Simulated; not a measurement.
Fractional charge and spin in the 6s shell of americium: the spin-up occupation runs from 0 to 1 and the spin-down occupation from 0 to 1; the fullest corner is Am2+, [Xe] 4f14 5d10 5f(up 3.5, down 3.5) 6p6 6s(up 1, down 1). Calculated with a radial shooting solver on a logarithmic mesh with Libxc functionals: scalar-relativistic Kohn-Sham, PBEsol, spin-polarised, spherical densities, finite nucleus; Fermi nuclear charge, rms radius of each element as measured or else 0.836 A^(1/3) + 0.57 fm. Energy (eV) minus the two flat planes that join the four corners (they meet along the diagonal where the two added fractions sum to one electron); zero is where a piecewise linear energy would lie.

\begin{tabular}{lrrrrr}
down \ up & 0 & 0.25 & 0.5 & 0.75 & 1 \\ \hline
0 & 0.000 & -1.283 & -1.703 & -1.272 & 0.000 \\
0.25 & -1.283 & -1.653 & -1.173 & 0.147 & -1.202 \\
0.5 & -1.703 & -1.173 & 0.196 & -1.105 & -1.592 \\
0.75 & -1.272 & 0.147 & -1.105 & -1.544 & -1.186 \\
1 & 0.000 & -1.202 & -1.592 & -1.186 & 0.000 \\
\end{tabular}

Corners above the fullest one (they belong to Am3+ and the next ion): (up 1, down 0) 70.618 eV, (up 0, down 1) 70.618 eV, (up 0, down 0) 155.22 eV. With half an added electron in each spin the energy lies 0.196 eV from the planes, and with half an added electron in spin up alone -1.703 eV. The planes are only a guide here: the flat-plane condition holds for ground states with one frontier orbital, while this shell lies below other occupied shells, so the corners above the fullest one are inner-hole states and not the ground states of those ions.

Time and hardware: 15 timed runs behind this took 0.25 to 0.26 s of wall time each (median 0.26 s), on one thread (processor not recorded).
